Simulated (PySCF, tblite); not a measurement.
Isomers of C5H12N2O2Si. Calculated harmonic vibrations of the isolated species, GFN2-xTB (tblite), most abundant isotopes, no scaling. The method is semi-empirical: single wavenumbers can be off by several per cent or more. Modes of hydrogen on silicon can be 10 to 20 % off. One conformer each.

Electronic energies: PBE0/pcSseg-1 single points on the GFN2-xTB geometries (PySCF, gas phase).

```json
{"SMILES": "CCO[Si]1(C=O)NCCN1", "electronic energy, lowest = 0 (kcal/mol)": "3.2"}
{"SMILES": "CC(=O)O[C@@H]1CC[Si]1(N)N", "electronic energy, lowest = 0 (kcal/mol)": "0.0"}
{"SMILES": "CC(=O)CCNC(=O)[SiH2]N", "electronic energy, lowest = 0 (kcal/mol)": "16.2"}
```

Task: How do GFN2-xTB zero-point energies change the relative energies?

Result: 
```json
{"SMILES": "CC(=O)O[C@@H]1CC[Si]1(N)N", "ZPE (kcal/mol)": "109.1", "of it from modes above 1550 cm⁻¹": "56.9", "electronic (kcal/mol)": "0.0", "with ZPE, lowest = 0 (kcal/mol)": "0.0", "lowest mode (cm⁻¹)": "38", "rings": "1"}
{"SMILES": "CCO[Si]1(C=O)NCCN1", "ZPE (kcal/mol)": "110.3", "of it from modes above 1550 cm⁻¹": "54.4", "electronic (kcal/mol)": "3.2", "with ZPE, lowest = 0 (kcal/mol)": "4.3", "lowest mode (cm⁻¹)": "46", "rings": "1"}
{"SMILES": "CC(=O)CCNC(=O)[SiH2]N", "ZPE (kcal/mol)": "105.7", "of it from modes above 1550 cm⁻¹": "56.3", "electronic (kcal/mol)": "16.2", "with ZPE, lowest = 0 (kcal/mol)": "12.8", "lowest mode (cm⁻¹)": "18", "rings": "0"}
```

The zero-point energies span 4.6 kcal/mol, from `CC(=O)CCNC(=O)[SiH2]N` to `CCO[Si]1(C=O)NCCN1`. The order is unchanged.

Task: And how do the electronic energies of GFN2-xTB itself compare?

Result: `CC(=O)O[C@@H]1CC[Si]1(N)N` 13.2; `CCO[Si]1(C=O)NCCN1` 0.0; `CC(=O)CCNC(=O)[SiH2]N` 20.2 kcal/mol, lowest = 0. Against the energies above, taken from the same isomer `CC(=O)O[C@@H]1CC[Si]1(N)N`, the largest difference is 16.4 kcal/mol.

Wall times with 22 atoms in the input: PBE0/pcSseg-1 NMR shielding in PySCF (3 runs), 63 s to 2.9 min each. They ran on one thread of various Arm Neoverse and Intel Xeon processors. Each time covers all that its run computed. The hosts were shared, so the times are rough.
